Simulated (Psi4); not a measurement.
Psi4 was given this input:
```
memory 2 GB

molecule {
0 1
  C    -0.00000000   -0.00000000   -0.59686216
  C     0.00000000    0.00000000    0.59686216
  H     0.00000000    0.00000000    1.64657465
  H    -0.00000000   -0.00000000   -1.64657465
}

set basis aug-cc-pvtz

energy('scf')
print_variables()
```

Task: What does this run give for the number of basis functions, nuclear repulsion energy, dipole moment?

Result: 
```
Item                           Result
-------------------------  ----------
number of basis functions         138
nuclear repulsion energy   24.9994 Eh
dipole moment                  0.00 D
```
